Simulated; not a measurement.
Gas-phase electronic energies from the program, PBE0-D4/def2-TZVP geometries. CCSD(T)/CBS adds triple-zeta CCSD(T) − MP2 to the extrapolated MP2 energy (def2 sets, frozen cores). Functionals use def2-TZVPP. B3LYP here is the variant with VWN-RPA as its local correlation; programs differ in this. Each species was taken in one conformer, which may not be the lowest.

`NC(N)=C[SiH3]` + `CB(O)[SiH3]` → `CB(O)[SiH2][SiH3]` + `C=C(N)N`  (formal exchange of groups at the Si–C bond)

| level | ΔE (kJ/mol) | difference from CCSD(T)/CBS |
| --- | --- | --- |
| PBE-D4 | -1.7 | -7.6 |
| PBE0-D4 | 0.7 | -5.2 |
| ωB97X-V | 6.9 | 1.0 |
| ωB97M-V | 11.3 | 5.4 |
| B2PLYP | 9.3 | 3.4 |
| PBE | -2.2 | -8.1 |
| PBE0 | 0.4 | -5.5 |
| B3LYP | 6.3 | 0.4 |
| HF/def2-TZVPP | 13.6 | 7.7 |
| MP2/def2-TZVPP | 13.2 | 7.3 |
| SCS-MP2/def2-TZVPP | 13.3 | 7.4 |
| HF/def2-QZVPP | 14.0 | 8.1 |
| MP2/def2-QZVPP | 12.9 | 7.0 |
| HF/CBS(def2) | 14.0 | 8.1 |
| MP2/CBS(def2) | 12.5 | 6.6 |
| CCSD/CBS(def2) | 6.0 | 0.1 |
| CCSD(T)/CBS | 5.9 | 0 |

Largest T1 diagnostic among the species: 0.014.

CCSD(T)/CBS has its own doubt, a few kJ/mol and more with outer-core shells, so smaller differences from it don't rank the levels.

Wall times of runs on species here (10 to 14 atoms): PBE-D4/def2-TZVPP single point (4 runs), 2.1 to 3.7 s each; CCSD(T)/def2-TZVPP single point (4 runs), 31 s to 7.2 min each. They ran on 2 to 4 threads of various Arm Neoverse and Intel Xeon processors. The hosts were shared, and the program was a development build.
